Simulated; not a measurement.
Cost and result up the ladder for cis-Ti(THF)2Br4 (C8H16Br4O2Ti) (31 atoms). Charge 0, multiplicity 1. Geometry: PBE-D4/def2-SVP.

```xyz
31

Br    1.682   -3.815    0.467
Br    1.985   -1.583    3.344
Br   -1.192   -2.233    1.846
Br    3.085   -0.558    0.113
C     0.703    1.632    0.555
C    -0.212    2.750    1.034
C    -0.292    2.457    2.538
C    -0.387    0.935    2.567
C    -1.232   -0.856   -1.102
C    -1.288   -0.544   -2.592
C    -0.304   -1.576   -3.159
C     0.814   -1.561   -2.122
O     0.350    0.486    1.384
O     0.154   -1.232   -0.857
Ti    1.083   -1.593    1.126
H     0.571    1.336   -0.503
H     1.777    1.860    0.716
H     0.196    3.753    0.798
H    -1.215    2.668    0.565
H     0.634    2.799    3.046
H    -1.154    2.937    3.039
H     0.077    0.459    3.453
H    -1.428    0.560    2.472
H    -1.477   -0.009   -0.433
H    -1.880   -1.714   -0.822
H    -2.313   -0.637   -3.000
H    -0.931    0.489   -2.793
H    -0.781   -2.577   -3.204
H     0.065   -1.327   -4.173
H     1.333   -2.530   -1.988
H     1.577   -0.777   -2.313
```

The program on 2 threads of AMD EPYC 7R13 on a shared host and a share (18 GiB) of an NVIDIA H100 80GB HBM3. Times are rough, and most runs start from the orbitals of an earlier one. No level here is sound enough to serve as a yardstick. Binding counts from free atoms at the same level (Br doublet, C triplet, O triplet, Ti triplet, H doublet; other spins of the atoms weren't run), without zero-point energy or a counterpoise term.

Correlated methods freeze 51 core orbitals; core or outer-core shells of Br, Ti are correlated, in sets that lack core-valence functions. The rows differ in basis, and correlated rows in double-zeta sets carry the largest basis error. Single mean-field runs in def2-TZVP are fitted with def2-universal-jkfit. No other spin state of charge 0 was run. Another isomer (singlet) lies 0.06 eV lower at PBE0-D4/def2-TZVP; other spin states weren't run for this one.

Correlated methods converge slowly with the basis, most of all in double-zeta sets.

```json
{"level": "MP2/def2-SVP", "functions": "379", "binding energy per atom (eV)": "3.99", "remarks": "test for broken spin undecided"}
{"level": "PBE0-D4/def2-SVP", "functions": "379", "binding energy per atom (eV)": "4.16", "remarks": "–"}
{"level": "PBE-D4/def2-SVP", "functions": "379", "binding energy per atom (eV)": "4.26", "remarks": "–"}
{"level": "HF/STO-3G", "functions": "156", "binding energy per atom (eV)": "3.95", "remarks": "–"}
{"level": "PBE0-D4/def2-TZVP", "functions": "643", "binding energy per atom (eV)": "4.10", "remarks": "–"}
```

Question: Estimate how long each takes.

Answer: HF/STO-3G 1.9 s; PBE-D4/def2-SVP 3.5 s; MP2/def2-SVP 4 s; PBE0-D4/def2-TZVP 4.5 s; PBE0-D4/def2-SVP 4.9 s. On shared hardware such times vary by a factor of up to 3.
